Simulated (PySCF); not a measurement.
Ga(Et)(NH2)(NMe2), SMILES C[CH2][Ga]([NH2])[N](C)C (C4H13GaN2), singlet, GFN2-xTB optimised geometry.

```
20

Ga    -0.36     0.49     0.00
C      1.70     0.49     0.00
C      2.38    -0.64     0.77
H      1.96     1.46     0.45
H      2.06     0.51    -1.03
H      2.19    -1.60     0.29
H      2.01    -0.69     1.79
H      3.46    -0.48     0.79
N     -1.22     2.11     0.00
H     -0.70     2.97    -0.14
H     -2.17     2.26    -0.34
N     -1.45    -1.00     0.19
C     -1.02    -2.36     0.00
C     -2.88    -0.90     0.43
H     -1.22    -2.97     0.89
H     -1.54    -2.83    -0.85
H      0.05    -2.38    -0.20
H     -3.46    -1.28    -0.42
H     -3.17    -1.47     1.32
H     -3.14     0.15     0.59
```

Density from PBE0/def2-SVP (PySCF 2.14.0) at that geometry.

Minimum of the electron density along straight lines between bonded atoms, close to the bond critical point (lines longer than 1.1 times the sum of covalent radii, or with two minima, are not listed):

```tsv
bond	length / Å	ρ at the minimum / e bohr⁻³	∇²ρ there / e bohr⁻⁵	position (fraction from the first atom)
Ga1–C2	2.054	0.101	0.10	0.47
C2–C3	1.527	0.239	-0.53	0.50
C2–H4	1.097	0.268	-0.93	0.62
C2–H5	1.096	0.269	-0.94	0.62
C3–H6	1.089	0.276	-1.00	0.62
C3–H7	1.090	0.276	-1.00	0.62
C3–H8	1.092	0.274	-0.99	0.62
Ga1–N9	1.840	0.126	0.57	0.47
N9–H10	1.013	0.328	-1.49	0.76
N9–H11	1.013	0.328	-1.49	0.76
Ga1–N12	1.855	0.122	0.53	0.47
N12–C13	1.449	0.271	-0.76	0.60
N12–C14	1.449	0.271	-0.75	0.60
C13–H15	1.098	0.274	-0.99	0.62
C13–H16	1.099	0.273	-0.99	0.62
C13–H17	1.091	0.278	-1.03	0.63
C14–H18	1.099	0.273	-0.98	0.62
C14–H19	1.098	0.274	-0.99	0.62
C14–H20	1.091	0.278	-1.03	0.63
```
